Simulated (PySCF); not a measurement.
Caution: the restricted solution is unstable towards spin-unrestricted or complex orbitals, so a lower solution exists and this singlet may not be the ground state. This singlet is an excited state, 1.22 eV above the relaxed triplet at the level frozen-core SC-NEVPT2@valence CASSCF/cc-pVTZ.

Cartesian coordinates (Å):
```xyz
3

N     -1.2381     0.0001     0.0000
C      0.0473    -0.0002     0.0000
O      1.1908     0.0001     0.0000
```
Charge +1, spin multiplicity 1.

**Question.** Give the HOMO–LUMO gap, LUMO, HOMO and total energy at the level PBE-D3(BJ)/def2-TZVP // B3LYP-D3(BJ)/def2-TZVP in PySCF.

**Answer.** 
```json
{
 "HOMO–LUMO gap": "-0.72 eV",
 "LUMO": "-17.78 eV",
 "HOMO": "-17.05 eV",
 "total_energy": "-167.4033 Ha"
}
```
The negative gap is an artefact of the restricted closed-shell description of linear NCO⁺: two electrons are placed in one orbital of a degenerate π pair, and with PBE the empty partner falls below the filled one (a non-aufbau occupation). It is not a physical excitation energy.
